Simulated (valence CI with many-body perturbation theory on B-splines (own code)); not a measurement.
**Forbidden lines of Sg²⁺**

Computed by valence CI with perturbative core correlation (CI+MBPT): four valence electrons over a frozen Dirac-Fock core [Rn] 5f14, radial functions for each j: 9 s, 9 p, 10 d, 8 f, 5 g, 3 h, 1 i, with the one-electron correlation potential Σ1, the two-electron term Σ2, the three-electron term Σ3, Breit, model QED; selected CI, second order for the rest, scaled by the run's own slope (own B-spline code, finite nucleus).

No measured levels were compared; by estimate terms of the open shell hold to 2 to 4 % of their energy, and close levels can change places; different configurations can be misplaced against each other by 1,000 to 8,000 cm⁻¹. Core correlation moves these levels by up to 13000 cm⁻¹, and in measured spectra 5 to 20 % of such shifts remained as error; rates that hang on mixing are uncertain with them. Among the levels kept, up to 310 cm⁻¹ of a level comes from second order outside the variational space, and about a tenth of that is noise between levels of different J, which matters for small intervals.

Lines 51 to 100 of 114 in falling wavelength, among levels below 6.184 eV, chosen from the decays that carry over 1 % of a level's rate. Wavelengths and rates use the calculated energies, so an error of 2000 cm⁻¹ moves a line at 812.0 nm by 16 % and its rate by three times that or more. Electric multipoles are in the length gauge, E1 and E2 with the static RPA response of the core. S is in atomic units (e²a₀⁴ for E2 and M2, e²a₀⁶ for E3), for M1 in squared Bohr magnetons. Weak lines are less certain than strong ones. Lines between different terms over intervals too small for the method are left out, as are lines whose strength nearly cancels.

Names give the largest LS component (configuration and term), which can be under half, so a name can repeat, a term be missing and a line seem to break the LS rules; names also repeat where a configuration has a term twice. Letters in brackets count levels of one name in rising energy.

```
λ vac (nm)            Upper           Lower  Type   A (s⁻¹)  S (a.u.)
     812.0     6d⁴ ⁵D_2 [a]      6d³7s ⁵F_3    M1  1.52e+00  1.51e-01
     796.5         6d⁴ ⁵D_1      6d³7s ⁵F_3    E2  3.10e-01  2.66e+01
     791.3     6d⁴ ⁵D_2 [a]      6d³7s ³P_1    M1  2.87e+00  2.63e-01
     776.6         6d⁴ ⁵D_1      6d³7s ³P_1    M1  7.69e+00  4.01e-01
     736.9  6d²7s² ³F_4 [a]     6d²7s² ³F_2    E2  2.50e-02  4.37e+00
     736.1   6d³7s ³D_1 [a]  6d³7s ⁵F_2 [b]    M1  1.87e+00  8.29e-02
     732.9         6d⁴ ⁵D_0  6d³7s ⁵F_2 [a]    E2  5.38e-01  1.02e+01
     723.6     6d⁴ ⁵D_2 [b]  6d³7s ⁵F_2 [b]    M1  2.95e+00  2.07e-01
     720.0       6d³7s ⁵P_3  6d³7s ⁵F_2 [b]    M1  9.47e+00  9.17e-01
     709.6       6d³7s ³G_4      6d³7s ⁵F_3    M1  1.53e+01  1.83e+00
     696.3       6d³7s ⁵P_3      6d³7s ⁵F_3    M1  2.51e-01  2.20e-02
     695.9   6d³7s ⁵P_2 [a]  6d³7s ⁵F_2 [a]    M1  9.98e+00  6.24e-01
     695.9   6d³7s ⁵P_2 [a]  6d³7s ⁵F_2 [a]    E2  2.84e-01  2.07e+01
     695.5   6d³7s ³D_1 [a]      6d³7s ³P_1    M1  9.60e-01  3.59e-02
     684.3     6d⁴ ⁵D_2 [b]      6d³7s ³P_1    M1  4.74e+00  2.82e-01
     680.8       6d³7s ⁵P_1        6d⁴ ³P_0    M1  1.32e+01  4.61e-01
     659.4       6d³7s ⁵P_1  6d³7s ⁵F_2 [a]    M1  1.34e+00  4.27e-02
     659.4       6d³7s ⁵P_1  6d³7s ⁵F_2 [a]    E2  2.11e-01  7.03e+00
     644.7         6d⁴ ⁵D_0      6d³7s ⁵F_1    M1  1.38e-01  1.37e-03
     642.8       6d³7s ³G_3     6d²7s² ³F_2    M1  2.95e+00  2.03e-01
     642.8       6d³7s ³G_3     6d²7s² ³F_2    E2  3.37e-01  2.31e+01
     637.4  6d²7s² ³F_4 [a]  6d³7s ⁵F_2 [a]    E2  1.70e-01  1.44e+01
     637.1         6d⁴ ⁵D_3  6d³7s ⁵F_2 [b]    M1  6.39e-01  4.29e-02
     618.5         6d⁴ ⁵D_3      6d³7s ⁵F_3    E2  6.02e-01  3.40e+01
     618.5         6d⁴ ⁵D_3      6d³7s ⁵F_3    M1  5.84e-01  3.58e-02
     615.8   6d³7s ⁵P_2 [a]      6d³7s ⁵F_1    M1  2.22e+00  9.62e-02
     606.8   6d³7s ³P_0 [a]  6d³7s ⁵F_2 [b]    E2  9.74e-01  7.15e+00
     598.0     6d⁴ ⁵D_2 [a]     6d²7s² ³F_2    M1  1.02e+00  4.06e-02
     598.0     6d⁴ ⁵D_2 [a]     6d²7s² ³F_2    E2  1.02e+00  3.49e+01
     596.1   6d³7s ³H_4 [a]     6d²7s² ³F_2    E2  3.90e-01  2.36e+01
     589.5         6d⁴ ⁵D_1     6d²7s² ³F_2    M1  2.59e+00  5.91e-02
     587.0       6d³7s ⁵P_1      6d³7s ⁵F_1    E2  1.53e+00  2.85e+01
     587.0       6d³7s ⁵P_1      6d³7s ⁵F_1    M1  1.19e+00  2.67e-02
     578.9   6d³7s ³P_0 [a]      6d³7s ³P_1    M1  2.39e+00  1.72e-02
     565.7       6d³7s ³G_3  6d³7s ⁵F_2 [a]    M1  9.45e+00  4.44e-01
     565.7       6d³7s ³G_3  6d³7s ⁵F_2 [a]    E2  3.17e-01  1.15e+01
     541.6   6d³7s ³D_1 [a]     6d²7s² ³F_2    M1  1.91e+00  3.38e-02
     541.6   6d³7s ³D_1 [a]     6d²7s² ³F_2    E2  1.73e+00  2.16e+01
     537.5         6d⁴ ⁵D_1        6d⁴ ³P_0    M1  4.93e-01  8.51e-03
     534.8     6d⁴ ⁵D_2 [b]     6d²7s² ³F_2    M1  4.75e+00  1.35e-01
     532.8       6d³7s ⁵P_3     6d²7s² ³F_2    M1  3.86e-01  1.51e-02
     530.7     6d⁴ ⁵D_2 [a]  6d³7s ⁵F_2 [a]    M1  2.08e+00  5.75e-02
     524.1         6d⁴ ⁵D_1  6d³7s ⁵F_2 [a]    M1  2.19e+00  3.50e-02
     524.1         6d⁴ ⁵D_1  6d³7s ⁵F_2 [a]    E2  2.67e-01  2.83e+00
     497.3   6d³7s ³D_1 [a]        6d⁴ ³P_0    M1  2.65e+00  3.62e-02
     486.0         6d⁴ ⁵D_3     6d²7s² ³F_2    M1  2.19e+00  6.54e-02
     486.0         6d⁴ ⁵D_3     6d²7s² ³F_2    E2  6.58e-01  1.12e+01
     485.8   6d³7s ³D_1 [a]  6d³7s ⁵F_2 [a]    M1  1.07e+01  1.36e-01
     485.8   6d³7s ³D_1 [a]  6d³7s ⁵F_2 [a]    E2  1.27e+00  9.21e+00
     482.8     6d⁴ ⁵D_2 [a]      6d³7s ⁵F_1    M1  1.03e+01  2.15e-01
```

Run time: the run behind this took 8.1 min on one thread of Intel Xeon at 2.3 GHz. The host was shared with other jobs, which can slow a run.
